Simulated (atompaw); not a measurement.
**Lr (Z = 103): PAW (atompaw) pseudisation with PBE, scalar-relativistic reference atom.**

atompaw 4.2.0.5 input, output lines left out:

```
Lr 103
GGA-PBE scalarrelativistic loggrid 2001 logderivrange -4 5 226
7 7 6 5 0 0
7 1 1
6 2 0
0 0 0
c
c
c
c
c
c
v
c
c
c
c
v
v
c
c
c
v
c
v
3
3.00 2.60 2.70 1.90
y
3.65
n
n
y
3.65
n
y
0.1
n
custom rrkj gramschmidtortho besselshape
bessel
3.00
3.00
2.30
2.85
3.00
3.00
1.35
1.35
```

All-electron outer shells of the reference configuration (PBE, scalar-relativistic, ld1.x):

```tsv
shell	level (eV)	outermost node (bohr)	outermost maximum (bohr)
5d	-160.60	0.36	0.64
6s	-73.69	0.62	1.07
6p	-32.35	0.72	1.32
5f	-14.33	0.35	0.76
7s	-6.57	1.40	2.83
6d	-2.95	0.86	2.02
7p	-1.90	1.84	4.27
```

Problem. Estimate the cutoffs (Ry, on a coarse ladder) from which the occupation-weighted sum of valence levels, in a spherical-Bessel basis at the reference potential, stays within 10 and 1 mRy of its value at 400 Ry.

Solution. 110 Ry and 180 Ry.

Problem. Does the potential have ghost states?

Solution. No extra level below or beside the all-electron valence levels (s, p, d, f tested).

Problem. Is the overlap operator S = 1 + Σ q|β⟩⟨β| positive definite (Bessel basis up to 400 Ry)?

Solution. Yes: its lowest eigenvalue is 0.54 (s channel).

Problem. Which valence shell sets the plane-wave cutoff?

Solution. 5f: its level needs 110 Ry to come within 1 mRy, against 15 Ry for 6p.

Timing: the atompaw run behind this took 8.1 s of wall time on one thread (processor not recorded).
